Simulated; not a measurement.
**A barrier at the coupled-cluster level**

Start structure (CH5BClN, closed shell), relaxed at PBE0-D4/def2-TZVP:

| atom | x (Å) | y (Å) | z (Å) |
| --- | --- | --- | --- |
| B1 | 0.1460 | 0.4511 | -0.1781 |
| N2 | 0.4439 | 0.7948 | 1.1343 |
| C3 | -0.4292 | -0.9375 | -0.6079 |
| H4 | 0.2365 | -1.4186 | -1.3303 |
| Cl5 | 0.4480 | 1.6903 | -1.4286 |
| H6 | 0.8133 | 1.6928 | 1.3950 |
| H7 | 0.3053 | 0.1598 | 1.9010 |
| H8 | -1.3892 | -0.8110 | -1.1167 |
| H9 | -0.5748 | -1.6217 | 0.2313 |

The step: CH₅BClN ([CH3][B]([NH2])[Cl]) → CH₂BCl ([CH2][B][Cl]) + NH₃ (still joined by a long B–N bond); bonds formed: N2–H4; bonds broken: C3–H4; bonds weakened to dative contacts: B1–N2. Program: an electronic-structure code. Basis: def2-TZVPP and def2-QZVPP. Cores are frozen in the correlated methods. Extrapolation: Hartree–Fock as exp(−7.88 √X), correlation as X^−2.97. Energies below are by CCSD(T) at an estimated basis limit (MP2 extrapolated from triple and quadruple zeta, plus CCSD(T) − MP2 in triple zeta).

(1) What are the electronic barrier and the energy of the step, from the start structure to the end structure? (Judge from chemistry; the value comes from the calculation.)

No T1 diagnostic of these runs exceeds 0.012.

Results:

(1) By the calculation: Barrier 3.506 eV; step energy 2.147 eV (uphill); reverse barrier, their difference, 1.358 eV. Barrier and step energy count from the start structure, the reverse barrier from the end structure.

The saddle point: One imaginary mode of 1674i cm⁻¹.
```csv
pair,start (Å),saddle (Å),end (Å)
N2–H4,3.32,1.30,1.02
B1–N2,1.39,1.55,1.59
C3–H4,1.09,1.55,2.60
```

Zero-point energy (harmonic, PBE0-D4): ZPE is 1.897 eV at the start and 1.746 eV at the saddle, so the barrier goes from 3.506 to 3.355 eV.

First-order rate constant out of the start structure at 298 K by transition-state theory, with harmonic vibrational free energies alone and no tunnelling: ΔA‡ = 3.369 eV, so k = (kB T/h) exp(−ΔA‡/kB T) ≈ 10^-44 s⁻¹ (an order of magnitude at best: rotation, the number of equivalent paths and anharmonicity are left out).

Labels in which every atom is bracketed show which atoms are joined, not bond orders.

For scale, one of the runs: CCSD(T)/def2-TZVPP, 205 basis functions, launched by `dft run in.yaml --threads 4 --pin off --events-out ev --progress --plain --max-ram 9574MiB`. Hardware: 4 CPU threads of an Arm Neoverse V1, shared host. Wall time 40 s; peak host memory 2.7 GiB.
